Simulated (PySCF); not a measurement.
NICS in isomers of C6H4ClN3.

Probes without a nucleus sit at each ring's centroid and 1 Å off its mean plane on both sides; NICS is minus the shielding there, NICSzz its component along the normal. Level: GIAO PBE0/pcSseg-1 (PySCF, non-relativistic, gas phase) on the GFN2-xTB geometries, one conformer each. Atom numbers follow the mapped SMILES.

Question: Order these rings by mean NICS(1)zz, lowest (most negative) first (ppm).
A. ring C2–C3–C4–C5–C6–C10 in `[Cl:1][c:2]1[cH:3][cH:4][cH:5][c:6]2[n:7][n:8][nH:9][c:10]12`
B. ring C5–N6–N7–N8–C9 in `[Cl:1][c:2]1[cH:3][cH:4][c:5]2[n:6][nH:7][n:8][c:9]2[cH:10]1`
C. ring C2–C3–C4–C5–N9–C10 in `[Cl:1][c:2]1[cH:3][cH:4][c:5]2[cH:6][n:7][n:8][n:9]2[cH:10]1`

Answer: B (-39.7), A (-29.3), C (-20.5).

```
            SMILES                                                 ring  NICS(0)  NICS(1)  NICS(1)zz  HOMA  rms pucker (Å)  ring atoms with four or more neighbours
Clc1ccc2n[nH]nc2c1  5-membered ring with 3 N; formal bonds all aromatic    -16.4    -15.4      -39.7  0.89            0.00                                        0
Clc1cccc2nn[nH]c12     6-membered carbocycle; formal bonds all aromatic    -10.9    -12.0      -29.3  0.93            0.00                                        0
   Clc1ccc2cnnn2c1    6-membered ring with N; formal bonds all aromatic     -7.6     -8.9      -20.5  0.85            0.00                                        0
```

NICS(0) gives the same order. The isotropic NICS(1) gives the same order. HOMA uses Krygowski's 1993 parameters. NICS(1) and NICS(1)zz are means over the two faces.

Timing: 3 timed runs behind this (PBE0/pcSseg-1 NMR shielding; inputs of 14 atoms) took 25 to 86 s of wall time each, on one thread of various Arm Neoverse and Intel Xeon processors. The hosts were shared, so the times are rough.
